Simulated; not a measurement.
Q: Coherent X-ray form factor from a spherical all-electron density. All-electron calculation, Dirac Kohn-Sham, PBE, spin-unpolarised, spherical densities, finite nucleus; Fermi nuclear charge, rms radius of each element as measured or else 0.836 A^(1/3) + 0.57 fm. Program: a radial shooting solver on a logarithmic mesh with Libxc functionals.

sin(theta)/lambda (1/angstrom)  f0 (electrons)
0.05                                    88.604
0.1                                     87.440
0.15                                    85.575
0.2                                     83.115
0.25                                    80.186
0.3                                     76.929
0.4                                     69.968
0.5                                     63.139
0.6                                     56.991
0.8                                     47.325
1                                       40.513
1.25                                    34.259
1.5                                     29.261
2                                       21.512

The species is in the configuration that NIST lists as its ground one. Which atom or ion scatters so?

A: The lawrencium ion Lr14+, [Hg] 5f8 6p1. Extrapolating in s^2 from the first two rows gives f0(0) = 89.0, near the electron count 89; among species with that count, the fall with angle is slower the higher Z, and the table is that of Z = 103; from so few rows the species is fixed only to a neighbour or two.

Time and hardware: the run behind this took 0.2 s on one thread (processor not recorded).
